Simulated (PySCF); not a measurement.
A species of formula C4H7NSi has this rotational fingerprint, computed with PBE0-D3(BJ)/def2-SVP geometry optimisation, gas phase (PySCF):

```
Rotational constants : A = 3834, B = 2090, C = 1478 MHz
Dipole components    : |μa| = 0.35 D, |μb| = 0.14 D, |μc| = 0.73 D
Inertial defect      : -31.61 u·Å²
κ                    : -0.48
```

Question: Which structure is it? (One computed conformer of each.)
A. `[N:1]#[C:2][CH:3]1[CH2:4][SiH2:5][CH2:6]1` with C2–C3–C4–Si5 148°, C3–C4–Si5–C6 -19°, C4–Si5–C6–C3 19°, C2–C3–C6–Si5 -148°
B. `[CH2:1]=[C:2]([CH3:3])[SiH2:4][C:5]#[N:6]` with C1–C2–Si4–C5 125°
C. `[CH:1]#[C:2][Si@@H:3]([CH3:4])[N:5]=[CH2:6]` with C2–Si3–N5–C6 118°
D. `[NH2:1][SiH:2]1[CH:3]=[CH:4][CH:5]=[CH:6]1` with H–N1–Si2–C3 166° and -53°

Answer: C. It is C#C[Si@@H](C)N=C, an asymmetric top, point group C1. The candidates at the same level (rigid rotor, commonest isotopes):

```json
{"SMILES": "N[SiH]1C=CC=C1", "A (MHz)": "5687", "B (MHz)": "2495", "C (MHz)": "1949", "μa (D)": "0.40", "μb (D)": "0.65", "μc (D)": "1.06", "Δ (u·Å²)": "-32.11", "point group": "–", "rotor": "asymmetric top"}
{"SMILES": "N#CC1C[SiH2]C1", "A (MHz)": "8367", "B (MHz)": "1708", "C (MHz)": "1527", "μa (D)": "3.76", "μb (D)": "0.00", "μc (D)": "0.74", "Δ (u·Å²)": "-25.31", "point group": "Cs", "rotor": "near-prolate asymmetric top"}
{"SMILES": "C#C[Si@@H](C)N=C", "A (MHz)": "3834", "B (MHz)": "2090", "C (MHz)": "1478", "μa (D)": "0.35", "μb (D)": "0.14", "μc (D)": "0.73", "Δ (u·Å²)": "-31.61", "point group": "C1", "rotor": "asymmetric top"}
{"SMILES": "C=C(C)[SiH2]C#N", "A (MHz)": "4770", "B (MHz)": "1756", "C (MHz)": "1490", "μa (D)": "3.53", "μb (D)": "1.03", "μc (D)": "0.84", "Δ (u·Å²)": "-54.51", "point group": "C1", "rotor": "asymmetric top"}
```

`N[SiH]1C=CC=C1` has A 48 % too high; `N#CC1C[SiH2]C1` has A 118 % too high; `C=C(C)[SiH2]C#N` has A 24 % too high. No structure here is proved a minimum.

Time and hardware: 4 timed runs behind this (PBE0-D3(BJ)/def2-SVP geometry optimisation; inputs of 13 atoms) took 46 s to 3.6 min of wall time each, on one thread of Arm Neoverse N1 or Arm Neoverse V1 (where recorded). Some hosts were shared with other jobs, which can slow a run.
